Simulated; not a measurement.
Reactions of CH4ClFOSi, SMILES `O[SiH](Cl)CF`.

Computed with an electronic-structure code on PBE0-D4/def2-TZVP structures; ΔE is electronic, products minus reactants. CCSD(T)/CBS is the MP2 limit (def2-TZVPP, def2-QZVPP) plus CCSD(T) − MP2 in def2-TZVPP, frozen cores. This one scheme is used for every species. Functionals use def2-TZVPP. def2 core potentials past Kr. For I outer-core shells are correlated without core-valence functions, which leaves a few kJ/mol of doubt a bond. Each species was taken in one conformer, which may not be the lowest.

| reaction | B2PLYP (kJ/mol) | CCSD(T)/CBS(def2) (kJ/mol) |
| --- | --- | --- |
| `O[SiH](Cl)CF` + HCl → `O[SiH](Cl)CCl` + H–F | -36 | -49 |
| `O[SiH](Cl)CF` → `O[SiH](F)CCl` | -87 | -92 |
| `O[SiH](Cl)CF` + HI → `O[SiH](I)CF` + HCl | 19 | 12 |
| `O[SiH](Cl)CF` + CH₄ → `C[SiH](O)CF` + HCl | 113 | 109 |

Largest T1 diagnostic: 0.011, for `C[SiH](O)CF`.

Wall-clock times of runs on species here: CCSD(T)/def2-TZVPP single point (9 runs), 0.25 s to 3.4 min each. They ran on 2 to 4 threads of various Arm Neoverse and Intel Xeon processors (where recorded). Some shared hosts; development build.
